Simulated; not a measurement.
Consider the hydrogenolysis of the Si–N bond: `CN(C)[Si]O` + H₂ → `O[SiH]` + dimethylamine.

Calculated with an electronic-structure code (gas phase, PBE0-D4/def2-TZVP geometries, no zero-point term in ΔE). CCSD(T)/CBS adds triple-zeta CCSD(T) − MP2 to the extrapolated MP2 energy (def2 sets, frozen cores). This one scheme is used for every species. Functionals use def2-TZVPP. B3LYP here is the variant with VWN-RPA as its local correlation; programs differ in this. HSE06 is defined as in plane-wave codes. One conformer a species, not always the lowest.

```json
{"level": "LDA (SPW92)", "ΔE (kJ/mol)": "121.1", "difference from CCSD(T)/CBS": "14.3"}
{"level": "PBE-D4", "ΔE (kJ/mol)": "111.0", "difference from CCSD(T)/CBS": "4.2"}
{"level": "revPBE-D4", "ΔE (kJ/mol)": "115.4", "difference from CCSD(T)/CBS": "8.6"}
{"level": "B97M-V", "ΔE (kJ/mol)": "102.4", "difference from CCSD(T)/CBS": "-4.4"}
{"level": "PBE0-D4", "ΔE (kJ/mol)": "105.8", "difference from CCSD(T)/CBS": "-1.0"}
{"level": "B3LYP-D4", "ΔE (kJ/mol)": "109.2", "difference from CCSD(T)/CBS": "2.4"}
{"level": "r2SCANh-D4", "ΔE (kJ/mol)": "112.4", "difference from CCSD(T)/CBS": "5.6"}
{"level": "r2SCAN0-D4", "ΔE (kJ/mol)": "109.5", "difference from CCSD(T)/CBS": "2.7"}
{"level": "HSE06-D4", "ΔE (kJ/mol)": "105.6", "difference from CCSD(T)/CBS": "-1.2"}
{"level": "BHLYP-D4", "ΔE (kJ/mol)": "103.4", "difference from CCSD(T)/CBS": "-3.4"}
{"level": "CAM-B3LYP-D4", "ΔE (kJ/mol)": "105.5", "difference from CCSD(T)/CBS": "-1.3"}
{"level": "ωB97X-V", "ΔE (kJ/mol)": "102.0", "difference from CCSD(T)/CBS": "-4.8"}
{"level": "ωB97M-V", "ΔE (kJ/mol)": "106.1", "difference from CCSD(T)/CBS": "-0.7"}
{"level": "PBE-QIDH", "ΔE (kJ/mol)": "105.2", "difference from CCSD(T)/CBS": "-1.6"}
{"level": "PBE", "ΔE (kJ/mol)": "101.4", "difference from CCSD(T)/CBS": "-5.4"}
{"level": "BLYP", "ΔE (kJ/mol)": "94.4", "difference from CCSD(T)/CBS": "-12.4"}
{"level": "r2SCAN", "ΔE (kJ/mol)": "112.0", "difference from CCSD(T)/CBS": "5.2"}
{"level": "PBE0", "ΔE (kJ/mol)": "97.5", "difference from CCSD(T)/CBS": "-9.3"}
{"level": "r2SCANh", "ΔE (kJ/mol)": "109.7", "difference from CCSD(T)/CBS": "2.9"}
{"level": "r2SCAN0", "ΔE (kJ/mol)": "106.5", "difference from CCSD(T)/CBS": "-0.3"}
{"level": "HSE06", "ΔE (kJ/mol)": "97.7", "difference from CCSD(T)/CBS": "-9.1"}
{"level": "BHLYP", "ΔE (kJ/mol)": "90.6", "difference from CCSD(T)/CBS": "-16.2"}
{"level": "CAM-B3LYP", "ΔE (kJ/mol)": "96.7", "difference from CCSD(T)/CBS": "-10.1"}
{"level": "LC-ωPBE", "ΔE (kJ/mol)": "96.7", "difference from CCSD(T)/CBS": "-10.1"}
{"level": "RPA@PBE/def2-TZVPP", "ΔE (kJ/mol)": "95.2", "difference from CCSD(T)/CBS": "-11.6"}
{"level": "HF/def2-SVP", "ΔE (kJ/mol)": "66.0", "difference from CCSD(T)/CBS": "-40.8"}
{"level": "MP2/def2-SVP", "ΔE (kJ/mol)": "103.4", "difference from CCSD(T)/CBS": "-3.4"}
{"level": "CCSD/def2-SVP", "ΔE (kJ/mol)": "85.3", "difference from CCSD(T)/CBS": "-21.5"}
{"level": "CCSD(T)/def2-SVP", "ΔE (kJ/mol)": "91.2", "difference from CCSD(T)/CBS": "-15.6"}
{"level": "HF/def2-TZVPP", "ΔE (kJ/mol)": "72.2", "difference from CCSD(T)/CBS": "-34.6"}
{"level": "MP2/def2-TZVPP", "ΔE (kJ/mol)": "117.2", "difference from CCSD(T)/CBS": "10.4"}
{"level": "SCS-MP2/def2-TZVPP", "ΔE (kJ/mol)": "106.1", "difference from CCSD(T)/CBS": "-0.7"}
{"level": "CCSD/def2-TZVPP", "ΔE (kJ/mol)": "96.4", "difference from CCSD(T)/CBS": "-10.4"}
{"level": "CCSD(T)/def2-TZVPP", "ΔE (kJ/mol)": "104.2", "difference from CCSD(T)/CBS": "-2.6"}
{"level": "HF/def2-QZVPP", "ΔE (kJ/mol)": "72.7", "difference from CCSD(T)/CBS": "-34.1"}
{"level": "MP2/def2-QZVPP", "ΔE (kJ/mol)": "118.9", "difference from CCSD(T)/CBS": "12.1"}
{"level": "SCS-MP2/def2-QZVPP", "ΔE (kJ/mol)": "107.7", "difference from CCSD(T)/CBS": "0.9"}
{"level": "HF/CBS(def2)", "ΔE (kJ/mol)": "72.8", "difference from CCSD(T)/CBS": "-34.0"}
{"level": "MP2/CBS(def2)", "ΔE (kJ/mol)": "119.8", "difference from CCSD(T)/CBS": "13.0"}
{"level": "CCSD/CBS(def2)", "ΔE (kJ/mol)": "99.0", "difference from CCSD(T)/CBS": "-7.8"}
{"level": "CCSD(T)/CBS", "ΔE (kJ/mol)": "106.8", "difference from CCSD(T)/CBS": "0"}
```

Largest T1 diagnostic among the species: 0.016.

At CCSD(T), def2-SVP lies −15.6 kJ/mol from the extrapolated value and def2-TZVPP −2.6 kJ/mol. From r2SCAN to r2SCAN0 (25 % exact exchange), in def2-TZVPP and without D4, ΔE moves by −5.5 kJ/mol.

CCSD(T)/CBS has its own doubt, a few kJ/mol and more with outer-core shells, so smaller differences from it don't rank the levels.

Wall times of runs on species here (2 to 12 atoms): revPBE-D4/def2-TZVPP single point (4 runs), 0.1 to 1.4 s each; PBE-D4/def2-TZVPP single point (4 runs), 0.1 to 1.8 s each; B3LYP-D4/def2-TZVPP single point (4 runs), 0.1 to 2.4 s each; wB97X-V/def2-TZVPP single point (4 runs), 0.15 to 4.9 s each; PBE0-D4/def2-TZVP relaxation (4 runs), 0.15 to 13 s each; PBE0-D4/def2-TZVP vibrational analysis (4 runs), 0.15 to 86 s each. They ran on 2 to 4 threads of Arm Neoverse V2 or Intel Xeon 6975P-C (where recorded). Some hosts were shared with other jobs. The program was a development build.
